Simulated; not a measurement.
Reactions of `O=[C](O)[GeH3]`.

Gas-phase electronic energies from the program, PBE0-D4/def2-TZVP geometries. CBS: MP2 limit from def2 TZ/QZ plus the TZ coupled-cluster correction, frozen cores. This one scheme is used for every species. Functionals use def2-TZVPP. B3LYP here is the variant with VWN-RPA as its local correlation; programs differ in this. Elements past krypton have def2 core potentials. For Ge, In outer-core shells are correlated without core-valence functions, which leaves a few kJ/mol of doubt a bond. Scalar relativity is left out up to krypton. Each species was taken in one conformer, which may not be the lowest.

```csv
reaction,HF/CBS(def2) (kJ/mol),MP2/CBS(def2) (kJ/mol),B3LYP-D4 (kJ/mol),ωB97X-V (kJ/mol),CCSD(T)/CBS(def2) (kJ/mol)
`O=[C](O)[GeH3]` + `CBO` → `CBOC(=O)O` + GeH₄,-22,14,5,-1,10
`O=[C](O)[GeH3]` + `CSCN` → `NC[S][GeH3]` + `CC(=O)O`,-111,-100,-94,-98,-97
`O=[C](O)[GeH3]` + `CCBCN` → `[CH3][GeH2][C](=O)O` + `CBCN`,-41,-48,-42,-41,-44
`O=[C](O)[GeH3]` + `N[SiH2][SiH3]` → `[SiH3][SiH2][NH][GeH3]` + `O=CO`,-43,-34,-28,-29,-31
`O=[C](O)[GeH3]` + `C[NH][InH2]` → `C[N]([GeH3])[InH2]` + `O=CO`,-32,-40,-25,-26,-34
`O=[C](O)[GeH3]` + `C=C([SiH3])SC` → `C=[C]([SiH3])[GeH3]` + `CSC(=O)O`,-36,-30,-25,-28,-29
`O=[C](O)[GeH3]` + `C#N` → `N#[C][GeH3]` + `O=CO`,-61,-47,-43,-46,-45
`O=[C](O)[GeH3]` + `CO[SiH](O)F` → `CO[SiH](F)[O][GeH3]` + `O=CO`,-85,-61,-62,-62,-60
`O=[C](O)[GeH3]` + `NCS` → `NC[S][GeH3]` + `O=CO`,-79,-82,-75,-75,-76
`O=[C](O)[GeH3]` + `O[SiH]1CN1` → `[GeH3][SiH]1CN1` + `O=C(O)O`,66,74,62,58,67
```

Largest T1 diagnostic: 0.016, for `C[NH][InH2]`.

Wall times of runs on species here (3 to 15 atoms): PBE0-D4/def2-TZVPP single point (26 runs), 0.3 to 7.5 s each on 2 to 4 threads, plus one NVIDIA H100 GPU for 2 of the runs; PBE0-D4/def2-TZVP vibrational analysis (19 runs), 3.6 s to 3.2 min each on 2 to 4 threads, plus one NVIDIA H100 GPU for 2 of the runs. They ran on various AMD EPYC, Arm Neoverse and Intel Xeon processors (where recorded). Some hosts and some GPUs were shared, so the times are rough. The program was a development build.
